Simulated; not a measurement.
Results of a calculation; reference values are marked as such.
Species: U72+. Configuration: [Ar] 3d2. Level of theory: Dirac Kohn-Sham, PBEsol, spin-unpolarised, spherical densities, finite nucleus; open shells are shared between the two j in proportion to 2j + 1; Fermi nuclear charge, rms radius 5.8571 fm (a radial shooting solver on a logarithmic mesh with Libxc functionals).

Normalised radial functions P(r) = r R(r) (large component), r in bohr:

```
   r/bohr * 4s1/2 (the largest magnitude, 2.28, reaches the edge; | marks zero)
0.0008699                             |   *
 0.001097                             |    *
 0.001384                             |    *
 0.001745                             |     *
   0.0022                             |      *
 0.002797                             |      *
 0.003528                             |       *
 0.004449                             |       *
  0.00561                             |       *
 0.007075                             |       *
 0.008923                             |      *
  0.01125                             |    *
  0.01419                             |*
   0.0179                          *  |
  0.02257                      *      |
  0.02846                  *          |
   0.0359                *            |
  0.04563                  *          |
  0.05755                         *   |
  0.07258                             |     *
  0.09153                             |              *
   0.1154                             |                *
   0.1456                             |       *
   0.1836                   *         |
   0.2315    *                        |
    0.292  *                          |
   0.3682           *                 |
   0.4643                      *      |
   0.5856                           * |
   0.7385                             *
```

4s1/2 (empty): eigenvalue -5511.7 eV, 3 radial nodes at r = 0.0154, 0.0630, 0.162 bohr, <r> = 0.267 bohr, 90 % of the charge inside 0.378 bohr.

Run time: the calculation behind this needed 0.07 s (wall time) on one thread of Arm Neoverse V2. The host was shared with other jobs.
